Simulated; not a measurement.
Species: Cr IV. Configuration: [Ar] 3d3. Calculated with a radial shooting solver on a logarithmic mesh with Libxc functionals: scalar-relativistic Kohn-Sham, PBE, spin-polarised, spherical densities, finite nucleus; open shells are filled with parallel spins first; Fermi nuclear charge, rms radius 3.6452 fm.

X-ray form factor f0, the Fourier transform of the density (f0(0) = 21):

| sin(theta)/lambda (1/angstrom) | f0 (electrons) |
|---|---|
| 0.05 | 20.759 |
| 0.1 | 20.069 |
| 0.15 | 19.018 |
| 0.2 | 17.725 |
| 0.25 | 16.313 |
| 0.3 | 14.888 |
| 0.4 | 12.293 |
| 0.5 | 10.261 |
| 0.6 | 8.811 |
| 0.8 | 7.124 |
| 1 | 6.165 |
| 1.25 | 5.175 |
| 1.5 | 4.231 |
| 2 | 2.734 |

The run behind this needed 0.18 s (wall time) on one thread (processor not recorded).
